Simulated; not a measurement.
mer-Cr(NCMe)3(CO)3 (C9H9CrN3O3), relaxed as a singlet with RKS r2SCAN-D4/def2-SVP, starting from the GFN2-xTB geometry. Force threshold 0.03 eV/Å.

The restricted singlet is unstable towards broken spin symmetry in Hartree–Fock (as tested in another run); at r2SCAN-D4/def2-SVP this wasn't settled. Another isomer (singlet) lies 0.34 eV lower at PBE0-D4/def2-TZVP; other spin states weren't run for this one.

Start:

Cartesian coordinates in Å:
```
C 1.741 -1.799 1.906
C 2.711 -2.505 2.704
C -2.688 1.003 -1.311
C -3.791 1.604 -2.017
C 1.651 1.392 -1.048
C 2.644 2.228 -1.671
C -1.730 -1.465 1.094
C -0.792 0.743 1.734
C -0.403 -1.758 -0.985
Cr -0.468 -0.397 0.291
N 0.936 -1.249 1.281
N -1.825 0.499 -0.727
N 0.853 0.722 -0.548
O -2.525 -2.138 1.599
O -1.142 1.282 2.693
O -0.523 -2.702 -1.638
H 2.206 -3.246 3.324
H 3.245 -1.808 3.352
H 3.429 -3.013 2.060
H -4.731 1.199 -1.641
H -3.716 1.389 -3.084
H -3.788 2.685 -1.871
H 2.384 2.401 -2.716
H 3.621 1.745 -1.625
H 2.699 3.188 -1.156
```

```csv
step,energy (eV),largest force component (eV/Å),SCF passes
1,-48483.2363,0.850,32
2,-48483.3672,0.677,23
3,-48483.4078,0.262,24
4,-48483.4163,0.135,23
5,-48483.4219,0.122,24
6,-48483.4224,0.069,25
7,-48483.4226,0.007,26
```

Force components are those of the run's own axes.

End:

Cartesian coordinates in Å:
```
C 1.768 -1.833 1.942
C 2.806 -2.496 2.704
C -2.731 1.017 -1.331
C -3.779 1.675 -2.085
C 1.607 1.359 -1.022
C 2.603 2.203 -1.652
C -1.830 -1.550 1.163
C -0.829 0.734 1.776
C -0.434 -1.804 -0.977
Cr -0.574 -0.487 0.363
N 0.896 -1.328 1.350
N -1.922 0.458 -0.701
N 0.807 0.682 -0.515
O -2.629 -2.227 1.673
O -1.031 1.442 2.671
O -0.395 -2.650 -1.768
H 2.368 -3.266 3.359
H 3.350 -1.776 3.338
H 3.533 -2.986 2.037
H -4.768 1.311 -1.764
H -3.673 1.473 -3.164
H -3.749 2.766 -1.934
H 2.345 2.383 -2.708
H 3.594 1.725 -1.616
H 2.668 3.176 -1.139
```

By distances, no bond broke or formed. The bond that changes most is Cr10–N13, from 1.92 to 2.01 Å (atoms count from 1).

No frequencies were taken in this run, so the end may be a saddle point.

Run time 24 s (2 threads of AMD EPYC 7R13 on a shared host and a share (18 GiB) of an NVIDIA H100 80GB HBM3), peak host memory 1 GiB.
